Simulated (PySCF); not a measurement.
Isomers of C5H10FN, one GFN2-xTB conformer each. Single-point energies are computed at PBE0/pcSseg-1 (PySCF, gas phase, no added dispersion term), electronic only.

```
                  SMILES  GFN2-xTB relative energy (kJ/mol)
          C/C(F)=C(\C)CN                               38.5
C[C@@H]1[C@H](N)C[C@H]1F                                2.4
            CC/N=C(/C)CF                                0.0
            C=NC(C)(C)CF                               28.5
```

Conformers: `[CH3:1]/[C:2]([F:3])=[C:4](\[CH3:5])[CH2:6][NH2:7]` with C2–C4–C6–N7 121°, C4–C6–N7–H 177° and -64°; `[CH3:1][C@@H:2]1[C@H:3]([NH2:4])[CH2:5][C@H:6]1[F:7]` with C2–C3–N4–H -177° and -57°, C1–C2–C3–N4 -14°, C2–C3–C5–C6 12°, C3–C5–C6–F7 -130°, C1–C2–C6–C5 135°; `[CH3:1][CH2:2]/[N:3]=[C:4](/[CH3:5])[CH2:6][F:7]` with C1–C2–N3–C4 180°, N3–C4–C6–F7 180°; `[CH2:1]=[N:2][C:3]([CH3:4])([CH3:5])[CH2:6][F:7]` with C1–N2–C3–C4 -139°, N2–C3–C6–F7 -68°.

**Question.** What does PBE0/pcSseg-1 give for the same structures?

**Answer.** 
```json
{"SMILES": "C/C(F)=C(\\C)CN", "PBE0/pcSseg-1 E (Eh)": "-350.68675", "PBE0/pcSseg-1 (kJ/mol)": "0.0", "GFN2-xTB (kJ/mol)": "38.5", "point group": "C1"}
{"SMILES": "CC/N=C(/C)CF", "PBE0/pcSseg-1 E (Eh)": "-350.68446", "PBE0/pcSseg-1 (kJ/mol)": "6.0", "GFN2-xTB (kJ/mol)": "0.0", "point group": "Cs"}
{"SMILES": "C[C@@H]1[C@H](N)C[C@H]1F", "PBE0/pcSseg-1 E (Eh)": "-350.68242", "PBE0/pcSseg-1 (kJ/mol)": "11.4", "GFN2-xTB (kJ/mol)": "2.4", "point group": "C1"}
{"SMILES": "C=NC(C)(C)CF", "PBE0/pcSseg-1 E (Eh)": "-350.67894", "PBE0/pcSseg-1 (kJ/mol)": "20.5", "GFN2-xTB (kJ/mol)": "28.5", "point group": "C1"}
```

GFN2-xTB puts CC/N=C(/C)CF lowest instead; measured from each level's own lowest isomer, the values differ by up to 38.5 kJ/mol (C/C(F)=C(\C)CN: 38.5 against 0.0). As drawn, the lowest has an N–H bond and a C=C bond outside aromatic rings, which the highest lacks; the highest has a C=N bond, which the lowest lacks. Neighbours about 10 kJ/mol apart or less (C/C(F)=C(\C)CN and CC/N=C(/C)CF; CC/N=C(/C)CF and C[C@@H]1[C@H](N)C[C@H]1F; C[C@@H]1[C@H](N)C[C@H]1F and C=NC(C)(C)CF) can change places with a better method, another conformer or zero-point energy.

**Question.** Which frontier levels, dipoles and rotational constants go with these structures?

**Answer.** 
| SMILES | HOMO (eV, PBE0/pcSseg-1) | LUMO (eV) | dipole (D) | A, B, C (MHz) |
| --- | --- | --- | --- | --- |
| C/C(F)=C(\C)CN | -6.63 | 0.67 | 0.39 | 3855, 1874, 1377 |
| CC/N=C(/C)CF | -6.96 | 0.02 | 1.41 | 5559, 1331, 1104 |
| C[C@@H]1[C@H](N)C[C@H]1F | -6.80 | 1.15 | 1.81 | 3852, 2236, 1593 |
| C=NC(C)(C)CF | -7.09 | -0.14 | 1.57 | 2845, 2535, 1943 |

Run times: 4 timed runs behind this (PBE0/pcSseg-1 NMR shielding; inputs of 17 atoms) took 36 to 63 s of wall time each, on one thread of AMD EPYC or Intel Xeon Platinum 8259CL (where recorded). Some hosts were shared, so the times are rough.
